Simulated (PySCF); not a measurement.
## Spinor energies of U⁸⁹⁺ (uranium, charge +89)

Start: [He] 2s1; 2s1/2 filled at m_j = +1/2. Calculated with PySCF 2.14 in an uncontracted even-tempered set (16 s from 92 bohr⁻², ratio 2.4; 13 p from 120 bohr⁻², ratio 2.4; 5 d from 370 bohr⁻², ratio 2.6; 4 f from 550 bohr⁻², ratio 2.6): generalised Hartree-Fock with the X2C-1e Hamiltonian and a Gaussian nucleus; one run each with spin-orbit coupling (SO) switched off, then screened by Boettger's factors.

```json
{"spinor shell": "1s1/2", "electrons": "2", "ε, spin-free (eV)": "-129347.8", "ε, screened SO (eV)": "-129347.8", "weight of nominal j (screened SO)": "1.000", "rms radius, screened SO (bohr)": "0.0152"}
{"spinor shell": "2s1/2", "electrons": "1", "ε, spin-free (eV)": "-32895.5", "ε, screened SO (eV)": "-32895.5", "weight of nominal j (screened SO)": "1.000", "rms radius, screened SO (bohr)": "0.0593"}
```

```json
{"quantity": "E (hartree)", "spin-free": "-10839.69821", "screened SO": "-10839.69821"}
{"quantity": "M_J", "spin-free": "1/2", "screened SO": "1/2"}
{"quantity": "⟨J²⟩", "spin-free": "0.750", "screened SO": "0.750"}
{"quantity": "⟨L²⟩", "spin-free": "0.000", "screened SO": "0.000"}
{"quantity": "⟨S²⟩", "spin-free": "0.750", "screened SO": "0.750"}
```

Each row is a mean over spinors that exchange with the open shell spreads.

Breit and QED terms are absent; they matter most for the inner s and p1/2 levels.

Densities and radii are taken from the X2C orbitals without a picture-change correction, which distorts them close to the nucleus.

Without spin-orbit coupling the j labels of p, d and f shells carry no meaning; the spin-free column gives the mean over the occupied spinors of each nl shell.
